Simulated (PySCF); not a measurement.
# A survey of ²⁹Si NMR shifts

[PySCF 2.14: geometry from GFN2-xTB; GIAO PBE0/pcSseg-1 shieldings; one computed conformer; no solvent model; no relativistic terms; averaged over atoms made equivalent by symmetry, fast rotation or ring inversion]

Shieldings were converted by a linear fit to measured shifts: ²⁹Si (scatter 8.9 ppm rms, 25.8 ppm with the 6 outliers that the fit left out vs TMS, solution or neat liquid). Occasional misses reach two or three times the rms, and more in compound classes unlike the fitted ones.

(1) Give the ²⁹Si shifts of `C=C[Si@@H]1[SiH2]C(F)=C1C`, `N#CC[Si@@H]([SiH3])[SiH2]Cl`, `C#C[Si](O)(O)O[SiH2]CCl`, `O=CCC(=O)C#C[Si@H]([SiH3])P`.

(2) Order these by ²⁹Si shift, lowest first.
A. CCC[C@@H]1C[Si@@H](F)CC1=S
B. CCC(C)(C)[SiH2]F
C. C=CC[C@@]1(F)CS[SiH2][C@H]1C
D. O=S(=O)(O)[C@H]1CC[SiH2]C1
E. CC(C)[C@H](F)C[SiH3]

Results:

(1) 
```json
{"compound": "[CH2:1]=[CH:2][Si@@H:3]1[SiH2:4][C:5]([F:6])=[C:7]1[CH3:8]", "environment": "Si4: silicon bonded to C, Si, 2 H, in a 4-membered ring", "δ (ppm)": "-52.8"}
{"compound": "[CH2:1]=[CH:2][Si@@H:3]1[SiH2:4][C:5]([F:6])=[C:7]1[CH3:8]", "environment": "Si3: silicon bonded to 2 C, Si, H, in a 4-membered ring", "δ (ppm)": "-54.0"}
{"compound": "[N:1]#[C:2][CH2:3][Si@@H:4]([SiH3:5])[SiH2:6][Cl:7]", "environment": "Si6: silicon bonded to Cl, Si, 2 H", "δ (ppm)": "-31.2"}
{"compound": "[N:1]#[C:2][CH2:3][Si@@H:4]([SiH3:5])[SiH2:6][Cl:7]", "environment": "Si4: silicon bonded to C, 2 Si, H", "δ (ppm)": "-66.9"}
{"compound": "[N:1]#[C:2][CH2:3][Si@@H:4]([SiH3:5])[SiH2:6][Cl:7]", "environment": "Si5: silicon bonded to Si, 3 H", "δ (ppm)": "-101.9"}
{"compound": "[CH:1]#[C:2][Si:3]([OH:4])([OH:5])[O:6][SiH2:7][CH2:8][Cl:9]", "environment": "Si7: silicon bonded to C, O, 2 H", "δ (ppm)": "-34.7"}
{"compound": "[CH:1]#[C:2][Si:3]([OH:4])([OH:5])[O:6][SiH2:7][CH2:8][Cl:9]", "environment": "Si3: silicon bonded to C, 3 O", "δ (ppm)": "-73.5"}
{"compound": "[O:1]=[CH:2][CH2:3][C:4](=[O:5])[C:6]#[C:7][Si@H:8]([SiH3:9])[PH2:10]", "environment": "Si8: silicon bonded to C, P, Si, H", "δ (ppm)": "-70.7"}
{"compound": "[O:1]=[CH:2][CH2:3][C:4](=[O:5])[C:6]#[C:7][Si@H:8]([SiH3:9])[PH2:10]", "environment": "Si9: silicon bonded to Si, 3 H", "δ (ppm)": "-97.7"}
```

(2) E (-76.0 ppm, silicon bonded to C, 3 H), D (-34.9 ppm, silicon bonded to 2 C, 2 H, in a 5-membered ring), C (-7.9 ppm, silicon bonded to C, S, 2 H, in a 5-membered ring), B (2.6 ppm, silicon bonded to C, F, 2 H), A (20.0 ppm, silicon bonded to 2 C, F, H, in a 5-membered ring).

Run times: 9 timed runs behind this (PBE0/pcSseg-1 NMR shielding; inputs of 15 to 23 atoms) needed 33 s to 3.4 min of wall time each (median 71 s), on one thread of various Arm Neoverse and Intel Xeon processors. The hosts were shared, so the times are rough.
